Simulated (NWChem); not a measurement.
System: GaH3OCl2; SMILES of its parts O.[Cl][GaH][Cl]

The following NWChem deck was run.

```
start job
memory heap 200 mb stack 900 mb global 1100 mb
geometry units angstroms noautosym nocenter noautoz
  Ga     0.193563     0.000079     0.575448
  H      0.399103     0.001254     2.116786
  Cl    -0.413328     1.840089    -0.471083
  Cl    -0.421582    -1.838797    -0.467977
  O      2.129532    -0.004763    -0.315033
  H      2.130568    -0.786494    -0.900631
  H      2.134725     0.777536    -0.899905
end
basis spherical
  Ga library 6-31g*
  H library 6-31g*
  Cl library 6-31g*
  O library 6-31g*
end
dft
  xc b3lyp
  iterations 150
end
property
  response 1 0.0773
end
task dft property
```

Structure relaxed at the B3LYP/6-31G* (spherical d) level. B3LYP is NWChem's, with the RPA form of VWN correlation.

Field at 589 nm.

### Question
Predict the main results of this run. (B3LYP/6-31G* (spherical d).) Quantities: isotropic polarisability (bohr³); anisotropy (bohr³).

### Answer
- isotropic polarisability (bohr³) = 51.7
- anisotropy (bohr³) = 18.4
